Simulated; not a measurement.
Rg11+, 100 electrons, occupied as [Rn] 5f13 6d1 (not the ground configuration).

All-electron calculation, scalar-relativistic Kohn-Sham, LDA (Slater exchange, Perdew-Wang correlation), spin-polarised, spherical densities, finite nucleus; open shells are filled with parallel spins first (spin-orbit coupling, left out, can overturn this in heavy ions); Fermi nuclear charge, rms radius 6.05 fm (estimated from 0.836 A^(1/3) + 0.57 fm). Program: a radial shooting solver on a logarithmic mesh with Libxc functionals.

Energy parts (eV):
| part | energy |
|---|---|
| total | -1244286.74 |
| kinetic | 1633125.81 |
| electron-nucleus | -3286517.39 |
| Hartree | 426586.28 |
| exchange-correlation | -17481.45 |

Orbitals (lengths in bohr, moments of r in powers of bohr; r(90%) holds 90 % of the orbital's charge):
orbital  occ.  eigenvalue (eV)  r(90%)      <r^2>
1s up       1        -187530.0  0.0190  0.0001454
1s down     1        -187530.0  0.0190  0.0001454
2s up       1        -38145.33  0.0664   0.002116
2s down     1        -38145.25  0.0664   0.002116
2p up       3        -28912.44  0.0692   0.002182
2p down     3        -28912.36  0.0692   0.002182
3s up       1        -10325.38   0.161    0.01376
3s down     1        -10325.09   0.161    0.01376
3p up       3        -7858.852   0.178    0.01640
3p down     3        -7858.529   0.178    0.01640
3d up       5        -6328.425   0.169    0.01400
3d down     5        -6328.133   0.169    0.01399
4s up       1        -3057.029   0.334    0.06149
4s down     1        -3056.773   0.334    0.06149
4p up       3        -2258.274   0.376    0.07750
4p down     3        -2258.036   0.376    0.07750
4d up       5        -1676.121   0.397    0.08357
4d down     5        -1675.856   0.397    0.08356
4f up       7        -1131.168   0.390    0.07570
4f down     7        -1130.833   0.390    0.07568
5s up       1        -914.7637   0.647     0.2371
5s down     1        -913.9533   0.647     0.2371
5p up       3        -648.1049   0.752     0.3169
5p down     3        -647.1726   0.752     0.3168
5d up       5        -436.1005   0.861     0.4057
5d down     5        -435.1196   0.861     0.4055
5f up       7        -240.8037    1.06     0.5772
5f down     6        -239.7699    1.06     0.5766
6s up       1        -299.0653    1.29     0.9451
6s down     1        -297.9896    1.29     0.9441
6p up       3        -222.3709    1.55      1.359
6p down     3        -221.1789    1.55      1.357
6d up       1        -158.7610    1.89      2.001
6d down     0        -157.5063    1.89      2.003

The highest occupied level is 6d up at -158.76 eV. Summed over all electrons, <r^2> = 28.73 bohr^2, which gives a Langevin (diamagnetic) susceptibility term of -22.8 x 10^-6 cm^3/mol. The electron density at the nucleus is 3.678e+07 e/bohr^3 (large components only).

Time and hardware: the calculation behind this needed 0.51 s on one thread (processor not recorded).
